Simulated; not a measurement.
Consider the formal exchange of groups at a C–C bond: `CC(=O)CC=O` + `FC(F)F` → `O=CCC(=O)C(F)(F)F` + CH₄.

Gas-phase electronic energies from the program, PBE0-D4/def2-TZVP geometries. CBS: MP2 limit from def2 TZ/QZ plus the TZ coupled-cluster correction, frozen cores. This one scheme is used for every species. Functionals use def2-TZVPP. B3LYP here is the variant with VWN-RPA as its local correlation; programs differ in this. HSE06 is defined as in plane-wave codes. Each species was taken in one conformer, which may not be the lowest.

```
             level  ΔE (kJ/mol)  difference from CCSD(T)/CBS
       LDA (SPW92)         21.5                         -0.5
            PBE-D4         23.1                          1.1
         revPBE-D4         21.5                         -0.5
           BLYP-D4         20.4                         -1.6
         r2SCAN-D4         19.2                         -2.8
           PBE0-D4         24.6                          2.6
          B3LYP-D4         22.0                          0.0
        r2SCANh-D4         20.3                         -1.7
        r2SCAN0-D4         22.3                          0.3
          HSE06-D4         25.0                          3.0
      CAM-B3LYP-D4         20.8                         -1.2
           ωB97X-V         18.9                         -3.1
            B2PLYP         24.6                          2.6
          PBE-QIDH         26.2                          4.2
               PBE         26.4                          4.4
            revPBE         29.2                          7.2
              BLYP         27.0                          5.0
            r2SCAN         20.2                         -1.8
              PBE0         27.5                          5.5
             B3LYP         27.1                          5.1
           r2SCANh         21.4                         -0.6
           r2SCAN0         23.4                          1.4
             HSE06         27.7                          5.7
             BHLYP         28.1                          6.1
         CAM-B3LYP         23.8                          1.8
           LC-ωPBE         24.2                          2.2
RPA@PBE/def2-TZVPP         14.9                         -7.1
       HF/def2-SVP         22.9                          0.9
  CCSD(T)/def2-SVP          7.3                        -14.7
     HF/def2-TZVPP         32.4                         10.4
    MP2/def2-TZVPP         22.3                          0.3
SCS-MP2/def2-TZVPP         22.1                          0.1
   CCSD/def2-TZVPP         21.9                         -0.1
CCSD(T)/def2-TZVPP         19.9                         -2.1
     HF/def2-QZVPP         33.2                         11.2
    MP2/def2-QZVPP         23.8                          1.8
SCS-MP2/def2-QZVPP         23.7                          1.7
      HF/CBS(def2)         33.3                         11.3
     MP2/CBS(def2)         24.4                          2.4
    CCSD/CBS(def2)         23.9                          1.9
       CCSD(T)/CBS         22.0                            0
```

Task: What do rigid-rotor, harmonic-oscillator terms from PBE0-D4/def2-TZVP frequencies (298.15 K, 1 bar) make of the CCSD(T)/CBS value? (Best estimate.)

Result: the program gave: ΔZPE = -8.8 kJ/mol, ΔH = +16.4 kJ/mol, ΔS = -28 J/(mol·K), ΔG = +24.9 kJ/mol. Modes under 50 cm⁻¹ make the entropy rough.

Largest T1 diagnostic among the species: 0.015.

In def2-TZVPP, CCSD(T) changes the Hartree–Fock value by −12.5 kJ/mol (the triples alone add −2.0 kJ/mol) and MP2 changes it by −10.1 kJ/mol. At CCSD(T), def2-SVP lies −14.6 kJ/mol from the extrapolated value and def2-TZVPP −2.1 kJ/mol.

CCSD(T)/CBS has its own doubt, a few kJ/mol and more with outer-core shells, so smaller differences from it don't rank the levels.

Wall times of runs on species here (5 to 12 atoms): BLYP-D4/def2-TZVPP single point (4 runs), 0.25 to 10 s each on 2 to 4 threads, plus one NVIDIA H100 GPU for one of the runs; PBE0-D4/def2-TZVPP single point (4 runs), 0.25 to 11 s each on 2 to 4 threads, plus one NVIDIA H100 GPU for one of the runs; B3LYP-D4/def2-TZVPP single point (4 runs), 0.4 to 11 s each on 2 to 4 threads, plus one NVIDIA H100 GPU for one of the runs; r2SCAN-D4/def2-TZVPP single point (4 runs), 0.6 to 11 s each on 2 to 4 threads, plus one NVIDIA H100 GPU for one of the runs; PBE0-D4/def2-TZVP relaxation (4 runs), 0.85 to 37 s each on 2 to 4 threads, plus one NVIDIA H100 GPU for one of the runs; PBE0-D4/def2-TZVP vibrational analysis (4 runs), 1.7 s to 2 min each on 2 to 4 threads, plus one NVIDIA H100 GPU for one of the runs. They ran on various AMD EPYC, Arm Neoverse and Intel Xeon processors (where recorded). Some hosts and some GPUs were shared, and the program was a development build.
